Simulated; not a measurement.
Isolated molecules relaxed with PBE0-D4/def2-TZVP; ΔE leaves out vibrations. CBS: MP2 limit from def2 TZ/QZ plus the TZ coupled-cluster correction, frozen cores. This one scheme is used for every species. Functionals use def2-TZVPP. B3LYP here is the variant with VWN-RPA as its local correlation; programs differ in this. Each species was taken in one conformer, which may not be the lowest. Close contacts that the SMILES don't draw, and that count in the energies: S···Al 2.56 Å in `[F][AlH][CH2][SiH2]S`.

`[F][AlH][CH2][SiH2]S` + `C=CCl` → `C=[CH][AlH][F]` + `S[SiH2]CCl`  (formal exchange of groups at the Al–C bond)

```tsv
level	ΔE (kJ/mol)	difference from CCSD(T)/CBS
PBE-D4	71.4	13.9
r2SCAN-D4	71.6	14.1
PBE0-D4	70.0	12.5
B3LYP-D4	55.7	-1.8
ωB97M-V	61.9	4.4
PBE	66.9	9.4
r2SCAN	70.7	13.2
PBE0	66.2	8.7
HF/def2-TZVPP	29.5	-28.0
SCS-MP2/def2-TZVPP	53.9	-3.6
CCSD/def2-TZVPP	53.0	-4.5
CCSD(T)/def2-TZVPP	57.3	-0.2
HF/def2-QZVPP	29.0	-28.5
MP2/def2-QZVPP	61.5	4.0
HF/CBS(def2)	29.0	-28.5
MP2/CBS(def2)	61.7	4.2
CCSD(T)/CBS	57.5	0
```

Largest T1 diagnostic among the species: 0.012.

In def2-TZVPP, CCSD(T) changes the Hartree–Fock value by +27.8 kJ/mol (the triples alone add +4.3 kJ/mol) and MP2 changes it by +32.0 kJ/mol. The D4 term adds +7.4 kJ/mol with B3LYP and +3.8 kJ/mol with PBE0; it sums over pairs of atoms, weighted by their polarisabilities, and B3LYP, whose exchange is more repulsive, gets the larger term.

CCSD(T)/CBS has its own doubt, a few kJ/mol and more with outer-core shells, so smaller differences from it don't rank the levels.

Wall times of runs on species here (6 to 11 atoms): PBE-D4/def2-TZVPP single point (4 runs), 0.55 to 2.5 s each; B3LYP-D4/def2-TZVPP single point (4 runs), 0.85 to 5.5 s each; PBE0-D4/def2-TZVP relaxation (4 runs), 4.2 to 37 s each; PBE0-D4/def2-TZVP vibrational analysis (3 runs), 15 s to 2.1 min each. They ran on 2 to 4 threads of Intel Xeon Platinum 8488C (where recorded). Some hosts were shared, so the times are rough. The program was a development build.
